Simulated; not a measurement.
Species: neutral neptunium. Configuration: [Rn] 5f(up 2.5, down 1.5) 6d(up 0.5, down 0.5) 7s2 (fractional occupations, a model configuration). Method: scalar-relativistic Kohn-Sham, PBE, spin-polarised, spherical densities, finite nucleus; Fermi nuclear charge, rms radius 5.7436 fm; computed with a radial shooting solver on a logarithmic mesh with Libxc functionals.

Normalised radial functions P(r) = r R(r), r in bohr:

r	6p down
0.002663	0.0105
0.003668	0.0172
0.005051	0.0279
0.007011	0.0447
0.009656	0.0686
0.0133	0.1001
0.01831	0.1351
0.02522	0.1612
0.03473	0.1537
0.04782	0.0831
0.06586	-0.0565
0.0907	-0.1984
0.1249	-0.1981
0.172	0.0301
0.2369	0.2926
0.3262	0.2068
0.4492	-0.2400
0.6186	-0.4650
0.852	-0.0380
1.183	0.6469
1.629	0.8867
2.243	0.6311
3.089	0.2714
4.254	0.0699
5.858	0.0095
8.067	0.0006
11.11	0.0000

6p down: eigenvalue -23.785 eV, 4 radial nodes at r = 0.0586, 0.167, 0.383, 0.867 bohr, <r> = 1.78 bohr, 90 % of the charge inside 2.58 bohr.

The calculation behind this took 0.51 s of wall time on one thread (processor not recorded).
